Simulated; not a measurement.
Someone proposes this structure and relaxes it. C2H9FSi2 (intended: SMILES C[SiH2][C@@H](F)[SiH3]), all coordinates scaled by 1.40.

```xyz
14

C      3.2196    -0.7831     0.3231
Si     0.7237    -1.0046    -0.4178
C     -0.6393     1.0353     0.4855
F      0.0865     2.6721    -0.2461
Si    -3.1431     0.7998    -0.2262
H      4.0262    -1.9990    -0.2084
H      3.2972    -0.7472     1.8738
H      3.8170     0.5282    -0.2563
H      0.6213    -1.0468    -2.4734
H     -0.0607    -2.7479     0.3462
H     -0.5448     1.0744     2.0351
H     -3.9197    -0.9392     0.5555
H     -4.2100     2.4081     0.4893
H     -3.2737     0.7499    -2.2803
```
Charge 0, spin multiplicity 1.

**Question.** Describe the outcome of relaxing it with PBE0/def2-TZVP, restricted.

**Answer.** After 19 energy evaluations the energy has fallen by 2100.2 kJ/mol and the intended bonds are there. Against the start, every bond has shortened, among them: C1–Si2 (2.61 → 1.87 Å), C1–H6 (1.55 → 1.09 Å), C1–H7 (1.55 → 1.09 Å), C1–H8 (1.55 → 1.09 Å), Si2–C3 (2.61 → 1.90 Å), Si2–H9 (2.06 → 1.49 Å), Si2–H10 (2.06 → 1.49 Å), C3–F4 (1.93 → 1.41 Å). The end point (C1): minimum.

Final geometry:
```xyz
14

C      2.3566    -0.5412     0.2107
Si     0.5694    -0.7798    -0.2729
C     -0.4946     0.6636     0.3502
F      0.0858     1.8734    -0.0884
Si    -2.3106     0.6321    -0.1869
H      2.9770    -1.3461    -0.1900
H      2.4719    -0.5302     1.2969
H      2.7305     0.4067    -0.1823
H      0.4337    -0.8696    -1.7521
H      0.0025    -2.0192     0.3298
H     -0.4615     0.6695     1.4485
H     -2.9331    -0.6031     0.3604
H     -3.0218     1.8232     0.3447
H     -2.4057     0.6208    -1.6686
```

Bonds are judged by distance (1.2 times the sum of covalent radii, 1.32 for bridging hydrogen, 1.5 where pieces are held stiffly; atoms across a flat four-ring of two O, N, S or halogen bridges, and doubly bridged s-block atoms, are not joined).
